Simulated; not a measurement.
Q: Neutral rutherfordium is in [Rn] 5f14 6d2 7s2. All-electron calculation, scalar-relativistic Kohn-Sham, BLYP, spin-polarised, spherical densities, finite nucleus; Fermi nuclear charge, rms radius of each element as measured or else 0.836 A^(1/3) + 0.57 fm. Program: a radial shooting solver on a logarithmic mesh with Libxc functionals. Open shells are filled with parallel spins first. One electron is removed from 7s, 6p, 5f, 6d in turn, with full relaxation. Which removal costs least, and what does each cost?

A: 6d 5.758 eV; 7s 8.116 eV; 5f 23.595 eV; 6p 37.595 eV. The 6d electron leaves first.

Timing: 5 timed runs behind this took 0.48 to 5.6 s of wall time each (median 0.48 s), on one thread (processor not recorded).
